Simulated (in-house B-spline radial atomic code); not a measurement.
Radial electron density of neutral polonium, [Xe] 4f14 5d10 6s2 (6p1/2)2 (6p3/2)2. Level of theory: Dirac-Hartree-Fock, average of the jj configuration, Fermi nucleus of rms radius 5.5628 fm; calculated with a radial B-spline atomic code at the basis-set limit.

Columns: r (bohr), 4πr²n(r) (electrons per bohr), bar.

```
0.000375    3.301 #
0.000471    4.693 #
0.000591    6.621 ##
0.000742    9.285 ###
0.000931    12.91 ####
 0.00117    17.83 #####
 0.00147    24.35 #######
 0.00184    32.66 #########
 0.00231    43.26 ############
  0.0029    56.14 ################
 0.00364    71.02 ####################
 0.00457     87.1 ########################
 0.00574    102.8 #############################
  0.0072    115.7 ################################
 0.00904    123.4 ##################################
  0.0114    124.1 ###################################
  0.0142    118.7 #################################
  0.0179    111.6 ###############################
  0.0224    110.7 ###############################
  0.0282    121.8 ##################################
  0.0354    142.1 ########################################
  0.0444    157.6 ############################################
  0.0557    153.9 ###########################################
  0.0699    135.1 ######################################
  0.0878    126.3 ###################################
    0.11    140.5 #######################################
   0.138    150.2 ##########################################
   0.174    123.9 ###################################
   0.218    90.61 #########################
   0.274    91.81 ##########################
   0.343    103.1 #############################
   0.431    82.73 #######################
   0.541    48.28 #############
   0.679    31.48 #########
   0.853    26.69 #######
    1.07    19.66 #####
    1.34    11.53 ###
    1.69    6.379 ##
    2.12        4 #
    2.66    2.481 #
    3.33    1.295 
    4.19   0.5095 
    5.25   0.1479 
    6.59  0.02867 
    8.28 0.003347 
    10.4 0.0002081
```

On this grid the curve has 4 maxima, near 0.0114, 0.0444, 0.138, 0.343 bohr.

The 6p1/2 radial function P(r) = rR(r), positive near the nucleus, with its small component Q(r) (sign convention: Q ≈ (P' + κP/r)/2c):

| r (bohr) | P | Q |
| --- | --- | --- |
| 0.000238 | 0.001038 | 0.00313 |
| 0.000375 | 0.00163 | 0.004476 |
| 0.000591 | 0.002513 | 0.006348 |
| 0.000931 | 0.003891 | 0.008915 |
| 0.00147 | 0.006151 | 0.01237 |
| 0.00231 | 0.009925 | 0.01677 |
| 0.00364 | 0.01647 | 0.02206 |
| 0.00574 | 0.02774 | 0.02754 |
| 0.00904 | 0.04616 | 0.03147 |
| 0.0142 | 0.07244 | 0.03073 |
| 0.0224 | 0.09939 | 0.02148 |
| 0.0354 | 0.09834 | 0.002996 |
| 0.0557 | 0.02432 | -0.01502 |
| 0.0878 | -0.1099 | -0.01497 |
| 0.138 | -0.1207 | 0.004319 |
| 0.218 | 0.1194 | 0.01154 |
| 0.343 | 0.1686 | -0.003666 |
| 0.541 | -0.2278 | -0.007087 |
| 0.853 | -0.2376 | 0.002817 |
| 1.34 | 0.3674 | 0.004707 |
| 2.12 | 0.7059 | 0.001229 |
| 3.33 | 0.4762 | -0.000366 |
| 5.25 | 0.1468 | -0.0002606 |
| 8.28 | 0.01644 | -3.804e-05 |

The calculation behind this took 1.6 s on one thread (processor not recorded).
